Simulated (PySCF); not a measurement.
Magnetic shielding above rings: a mixed set.

Probes without a nucleus sit at each ring's centroid and 1 Å off its mean plane on both sides; NICS is minus the shielding there, NICSzz its component along the normal. Level: GIAO PBE0/pcSseg-1 (PySCF, non-relativistic, gas phase) on the GFN2-xTB geometries, one conformer each. Atom numbers follow the mapped SMILES.

Question: Order these rings by mean NICS(1)zz, lowest (most negative) first (ppm).
A. ring C3–C5–C6 in `[CH:1]#[C:2][C:3]1([F:4])[CH2:5][CH2:6]1`
B. ring C2–C3–C4–C5–C6–C7 in `[NH2:1][c:2]1[cH:3][cH:4][c:5]2[c:6]([cH:7]1)[CH2:8]2`
C. ring C3–C4–C5–C6–C7–N8 in `[CH2:1]=[CH:2][c:3]1[cH:4][cH:5][cH:6][cH:7][n:8]1`
D. ring C4–C5–C6 in `[CH3:1][C:2]([F:3])=[C:4]1[CH:5]=[CH:6]1`
E. ring Si3–N4–Si5–N6 in `[CH3:1][S:2][SiH:3]1[NH:4][SiH2:5][NH:6]1`

Answer: C (-26.0), B (-23.2), A (-19.2), D (-9.6), E (-1.8).

```csv
SMILES,ring,NICS(0),NICS(1),NICS(1)zz,HOMA,rms pucker (Å),ring atoms with four or more neighbours
C=Cc1ccccn1,6-membered ring with N; formal bonds all aromatic,-6.3,-10.5,-26.0,0.99,0.00,0
Nc1ccc2c(c1)C2,6-membered carbocycle; formal bonds all aromatic,-7.9,-10.3,-23.2,0.83,0.00,0
C#CC1(F)CC1,3-membered carbocycle; formal bonds all single,-38.8,-7.8,-19.2,–,0.00,3
CC(F)=C1C=C1,"3-membered carbocycle; formal bonds 1 double, 2 single",-24.5,-6.8,-9.6,-0.22,0.00,0
CS[SiH]1N[SiH2]N1,4-membered ring with 2 N and 2 Si; formal bonds all single,-8.9,-2.0,-1.8,–,0.04,2
```

NICS(0) gives another order. The isotropic NICS(1) gives the same order. HOMA uses Krygowski's 1993 parameters; it is left out where a ring has a four-coordinate atom, a triple bond, no multiple bond or a kind of bond without parameters. NICS(1) and NICS(1)zz are means over the two faces.

Timing: 5 timed runs behind this (PBE0/pcSseg-1 NMR shielding; inputs of 11 to 15 atoms) took 6.5 to 27 s of wall time each (median 20 s), on one thread of various AMD EPYC, Arm Neoverse and Intel Xeon processors. The hosts were shared, so the times are rough.
